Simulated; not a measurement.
C2H6SZn can be A, `[CH3][Zn][CH2]S`, or B, `CS[CH2][ZnH]`.

Gas-phase electronic energies from the program, PBE0-D4/def2-TZVP geometries. CBS: MP2 limit from def2 TZ/QZ plus the TZ coupled-cluster correction, frozen cores. Functionals use def2-TZVPP. B3LYP here is the variant with VWN-RPA as its local correlation; programs differ in this. Scalar relativity is left out up to krypton. One conformer a species, not always the lowest.

A:

```xyz
10

C    -0.037    2.131   -0.364
Zn    0.242    0.288    0.167
C     0.467   -1.597    0.617
S    -0.471   -2.609   -0.570
H    -0.933    2.544    0.107
H     0.813    2.753   -0.074
H    -0.160    2.209   -1.447
H     0.215   -1.881    1.639
H     1.509   -1.880    0.450
H    -1.645   -1.958   -0.525
```

B:

```xyz
10

C    -0.466    0.352    1.458
S    -1.374   -0.370    0.088
C    -0.303    0.103   -1.292
Zn    1.397   -0.841   -1.089
H    -0.387    1.436    1.349
H    -1.024    0.132    2.369
H     0.536   -0.075    1.557
H    -0.810   -0.264   -2.190
H    -0.253    1.191   -1.376
H     2.684   -1.662   -0.874
```

**Question.** Which isomer does CCSD(T)/CBS put lower? Give the gap. (Best estimate.)

**Answer.** The program gave: A, by 35.0 kJ/mol.

**Question.** Give E(B) − E(A) in kJ/mol with B2PLYP, B3LYP-D4, CCSD/def2-TZVPP, PBE-D4, CCSD(T)/def2-TZVPP, B3LYP, MP2/def2-TZVPP. (Estimate.)

**Answer.** The program gave: B2PLYP 34.9, B3LYP-D4 28.8, CCSD/def2-TZVPP 34.6, PBE-D4 29.3, CCSD(T)/def2-TZVPP 34.3, B3LYP 34.9, MP2/def2-TZVPP 37.0. None reverses the order clearly.

Largest T1 diagnostic: 0.014.

In def2-TZVPP, CCSD(T) changes the Hartree–Fock value by +7.5 kJ/mol (the triples alone add −0.3 kJ/mol) and MP2 by +10.1 kJ/mol. The D4 term adds −6.1 kJ/mol with B3LYP and −3.1 kJ/mol with PBE0; it sums over pairs of atoms, weighted by their polarisabilities, and B3LYP, whose exchange is more repulsive, gets the larger term.

Wall-clock times of runs on species here (10 atoms): PBE-D4/def2-TZVPP single point (2 runs), 2.3 to 2.8 s each; PBE0-D4/def2-TZVPP single point (2 runs), 3 to 3.2 s each; B3LYP-D4/def2-TZVPP single point (2 runs), 4.1 to 4.6 s each; PBE0-D4/def2-TZVP relaxation (2 runs), 22 to 25 s each; PBE0-D4/def2-TZVP vibrational analysis, 92 s. They ran on 4 threads of AMD EPYC 7B13 or Arm Neoverse V2 (where recorded). Some hosts were shared, and the program was a development build.
